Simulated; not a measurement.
Effect of the nuclear size on neutral oganesson, [Rn] 5f14 6d10 7s2 7p6. All-electron calculation, Dirac Kohn-Sham, exchange-only LDA, spin-unpolarised, spherical densities, finite nucleus; Fermi nuclear charge, rms radius 6.14 fm. Program: a radial shooting solver on a logarithmic mesh with Libxc functionals. The rms radius is varied about that value; shifts are against it.

rms radius (fm)  total energy shift (eV)  density at nucleus (e/bohr^3)  1s1/2 shift (meV)  2s1/2 shift (meV)  6s1/2 shift (meV)  6p1/2 shift (meV)  7s1/2 shift (meV)  7p1/2 shift (meV)  7p3/2 shift (meV)
5.4726                             -1020                      6.864e+07            -350000             -80600               -469              -91.1              -81.5              -11.0               2.82
5.7425                              -604                      6.519e+07            -207000             -47700               -277              -54.0              -48.2              -6.50               1.67
6.1352                                 0                      6.072e+07              0.000              0.000              0.000              0.000              0.000              0.000              0.000
6.4542                               489                      5.751e+07             168000              38500                224               43.8               38.9               5.28              -1.36
6.8776                              1140                      5.371e+07             390000              89400                520                102               90.2               12.3              -3.16

Slopes of the eigenvalues against <r^2> in GHz/fm^2, as finite differences over the two radii next to the reference (eigenvalue slopes, not the field-shift constants of lines): 1s1/2 1.05e+07, 2s1/2 2400000, 6s1/2 14000, 6p1/2 2720, 7s1/2 2420, 7p1/2 328, 7p3/2 -84.3.

Time and hardware: 5 timed runs behind this took 0.23 s of wall time each, on one thread (processor not recorded).
